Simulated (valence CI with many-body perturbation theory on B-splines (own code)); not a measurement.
The numbers below are computed, except where a source is named.
# Bh⁴⁺: what the settings do

Method: configuration interaction combined with many-body perturbation theory (CI+MBPT): three valence electrons over a frozen Dirac-Fock core [Rn] 5f14, radial functions for each j: 6 s, 6 p, 5 d, 5 f, 1 g, with the one-electron correlation potential Σ1, the two-electron term Σ2, the three-electron term Σ3, Breit, model QED; selected CI, second order for the rest, scaled by the run's own slope (own B-spline code, finite nucleus).

No measured levels were compared; by estimate terms of the open shell hold to 2 to 4 % of their energy, and close levels can change places; different configurations can be misplaced against each other by 1,000 to 8,000 cm⁻¹. Only levels of the ground parity were solved; by the run's estimate the other parity begins above the list, which can be wrong where configurations are misplaced.

The reference run has the lowest level (6d3/2^3) J=3/2 and an ionisation energy of 49.2828 eV. Its largest variational space holds 4238 state functions.

Levels are named by their leading jj configuration (3d3/2^4 stands for four electrons in 3d with j = 3/2), which in mixed levels can hold well under half, so a name can repeat and another be missing. Letters in brackets count levels of one name in rising energy.

Changed runs:
A. three-electron term on → off
B. Breit term on → off
C. scale of Σ1 1 → 1.1
D. scale of Σ1 1 → -1 (bad on purpose)

Excitation energies of the reference run in cm⁻¹, and shifts in cm⁻¹:

```csv
Level,Reference,A,B,C,D
(6d3/2^2 6d5/2) J=5/2 [a],11930,+7.6,+195,+196,-3769
(6d3/2^2 6d5/2) J=3/2,15864,-65,+150,+193,-3722
(6d3/2^2 6d5/2) J=7/2,17831,+16,+230,+234,-4675
(6d3/2^2 6d5/2) J=1/2,18295,-83,+162,+205,-4029
(6d3/2^2 6d5/2) J=9/2,19827,+24,+212,+218,-4356
(6d3/2^2 7s) J=3/2,22368,-113,-181,+223,-4773
(6d3/2^2 7s) J=5/2,24515,-105,-141,+241,-5145
(6d3/2 6d5/2^2) J=7/2 [a],30515,+13,+363,+394,-7562
(6d3/2^2 6d5/2) J=5/2 [b],31669,+11,+236,+311,-6398
(6d3/2 6d5/2^2) J=1/2,32918,-42,+277,+383,-7633
(6d3/2 6d5/2^2) J=9/2,33256,+12,+404,+416,-8033
(6d3/2 6d5/2^2) J=3/2,34631,-13,+308,+415,-8154
Ionisation energy (eV),49.2828,+0.0065,+0.0171,+0.1587,-3.1079
```

Timing: 5 timed runs behind this took 1.7 to 1.8 min of wall time each (median 1.8 min), on one thread of AMD EPYC 7R43 (Zen 3). The hosts were shared with other jobs.
